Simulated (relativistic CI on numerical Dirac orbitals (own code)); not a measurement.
**What each ingredient does to the levels of Ds84+**

Base calculation: Dirac-Coulomb-Breit CI, KLI orbitals optimised for each configuration, model QED (radiative potential, 1s self-energy scaled to tabulated hydrogen-like ionisation energies), unscaled Slater integrals.

CI space (outside the closed core [Ne]): 3s2 3p6 3d8, 3s2 3p5 3d9, 3s2 3p4 3d10, 3s 3p6 3d9, 3p6 3d10, 3s 3p5 3d10, 3s2 3p6 3d7 4s, 3s2 3p6 3d7 4p, 3s2 3p6 3d7 4d, 3s2 3p4 3d9 4s, 3s2 3p5 3d8 4s, 3s2 3p6 3d7 4f, 3s2 3p6 3d6 4s2, 3s2 3p4 3d9 4p, 3s2 3p5 3d8 4p, 3s2 3p4 3d9 4d. Levels of other configurations are missing.

Variants: (1) configuration mixing switched off; (2) Breit term removed. Shifts of the energy above 3s2 3p6 3d8 3F_4, in eV, for the lowest level and the first level of each name with at least 55 % of one term (blank where a level changes its place among those of its configuration and J or its character, or is not in the variant):

```tsv
Level	Base	Δ(1)	Δ(2)
3s2 3p6 3d8 3F_4	0.00	0.00	0.00
3s2 3p6 3d8 1S_0	52.88	+2.11	-6.29
3s2 3p6 3d8 3F_3	438.75	-0.20	+5.75
3s2 3p6 3d8 1G_4	460.91	-0.18	+8.58
3s2 3p6 3d8 3P_1	465.97	+0.23	+2.09
3s2 3p6 3d8 3F_2	889.49	-0.10	+12.16
3s2 3p6 3d8 3P_0	931.83	+1.11	+8.32
3s2 3p5 3d9 3F°_4	1063.48	+0.08	+9.40
3s2 3p5 3d9 3D°_3	1107.57	+0.81	+8.81
3s2 3p5 3d9 1P°_1	1126.98	+1.51	+6.14
3s2 3p5 3d9 3P°_0	1541.95	+0.72	+12.38
3s2 3p4 3d10 3P_2	2182.53	-0.41	+17.57
3s2 3p4 3d10 1S_0	2218.16	-1.98	+15.16
3s2 3p5 3d9 3F°_2	3991.62	+0.38	+40.89
3s 3p6 3d9 3D_3	4029.75	-2.06	+14.27
3s2 3p6 3d7 4s 5F_4	4419.75	-0.08	+7.11
3s2 3p6 3d7 4s 3H_6	4440.45	-0.36	+13.68
3s2 3p6 3d7 4s 1H_5	4444.71	-0.14	+12.75
3s2 3p6 3d7 4s 3P_0	4447.98	+0.69	+4.93
3s2 3p6 3d7 4s 3F_2	4465.69	+0.68	+5.82
3s 3p6 3d9 3D_1	4472.77	+0.08	+19.09
```

At this charge energies of transitions that change n are usually good to better than 1 %, and those within a shell (Δn = 0) to a few per cent.

Ionisation energy from the two ground configurations alone: base 12144.5 eV; Breit term removed 12158.2 eV. The NIST ASD value (theoretical) is 12140 eV.

LS names give the leading component of a level, which can be under half, so a name can repeat, a term be missing and a line seem to break the LS rules.

Time and hardware: 3 timed runs behind this needed 0.45 to 0.68 s of wall time each, on one thread (processor not recorded).
